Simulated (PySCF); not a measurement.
The numbers are results of PBE0-D4/def2-TZVP (PySCF 2.14.0), not measurements. Isolated molecules, 0 K electronic values unless said otherwise. One relaxed conformer stands for a flexible species; it need not be the lowest. Excitations are Tamm–Dancoff values on a coarser integration grid. The basis has no diffuse functions, so Rydberg states are missing or too high.

Reference species (SMILES): `B/C=C/C=C\N` (neutral, multiplicity 1).

The S1 oscillator strength comes out as 0.964 and the S1 excitation (TDA) comes out as 4.41 eV.

Changed species: `B/C(N)=C\C=C`.

### Question
Give the shifts of the S1 oscillator strength and S1 excitation (TDA).

### Answer
the S1 oscillator strength decreases by 0.671, to 0.293; the S1 excitation (TDA) falls by 0.93 eV, to 3.48 eV.
